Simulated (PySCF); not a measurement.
PySCF input:

```python
from pyscf import gto, scf, dft

mol = gto.M(
    atom='''
    C     1.59951538    0.15149275   -0.15366794
    C     0.25502399    0.08284761    0.01213456
    C    -0.90220123    0.56822586    0.49468196
    C    -0.99828104   -0.69723888   -0.28027633
    H     2.13384734   -0.60624271   -0.70954776
    H     2.16889767    0.96951352    0.26855711
    H    -1.43781327    1.31903454    1.04643692
    H    -1.17571018   -1.63546410    0.24500137
    H    -1.41356413   -0.67880528   -1.28768116
    ''',
    basis='def2-tzvpd',
    charge=0,
    spin=1,
    verbose=4,
)

mf = dft.UKS(mol, xc='m062x').density_fit(auxbasis='def2-universal-jkfit')
mf.grids.level = 4
mf.conv_tol = 1e-9
mf.max_cycle = 100
mf.max_memory = 1500
mf.kernel()
if not mf.converged:
    mf = mf.newton()
    mf.kernel(mf.make_rdm1())
for _ in range(2):
    mo, _, stable, _ = mf.stability(return_status=True)
    if stable:
        break
    mf.kernel(mf.make_rdm1(mo, mf.mo_occ))
mf.analyze()
```

**Question.** Predict the final energy.

**Answer.** -155.27919 Eh (M06-2X/def2-TZVPD).
